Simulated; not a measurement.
Reactions of `CC1C=CCC1`.

Gas-phase electronic energies from the program, PBE0-D4/def2-TZVP geometries. CBS: MP2 limit from def2 TZ/QZ plus the TZ coupled-cluster correction, frozen cores. This one scheme is used for every species, atoms too. Functionals use def2-TZVPP. Open shells (•) are unrestricted, without spin–orbit coupling. Spin–orbit coupling would lower the free atoms: a little for C. Each species was taken in one conformer, which may not be the lowest.

```csv
reaction,CCSD(T)/CBS(def2) (kJ/mol)
`CC1C=CCC1` + `O[SiH]([SiH3])S` → `CO[SiH]([SiH3])S` + `C1=CCCC1`,?
`CC1C=CCC1` → `C1=CCCC1` + `[CH2]` (triplet),441
`CC1C=CCC1` + `N[SiH2]F` → `CN[SiH2]F` + `C1=CCCC1`,46
`CC1C=CCC1` → `C1=CCCCC1`,-14
`CC1C=CCC1` → `C1CC1C1CC1`,131
`CC1C=CCC1` → `C1C[C@@H]2C[C@@H]2C1`,?
`CC1C=CCC1` → `CCC#CCC`,105
`CC1C=CCC1` → 6 C• + 10 H•,6756
`CC1C=CCC1` + H–F → `FC1C=CCC1` + CH₄,26
`CC1C=CCC1` → `CC1CC=CC1`,?
```

Fill in the missing values. (Estimate.)

Computed: `CC1C=CCC1` + `O[SiH]([SiH3])S` → `CO[SiH]([SiH3])S` + `C1=CCCC1`: +53.9 kJ/mol; `CC1C=CCC1` → `C1C[C@@H]2C[C@@H]2C1`: +26.9 kJ/mol; `CC1C=CCC1` → `CC1CC=CC1`: -0.4 kJ/mol.

Largest T1 diagnostic: 0.012, for `O[SiH]([SiH3])S`.

Wall-clock times of runs on species here: PBE0-D4/def2-TZVP vibrational analysis (15 runs), 1.2 s to 10 min each. They ran on 2 to 4 threads of various AMD EPYC and Arm Neoverse processors (where recorded), plus one NVIDIA H100 GPU for 6 of the runs. Some shared hosts and GPUs; development build.
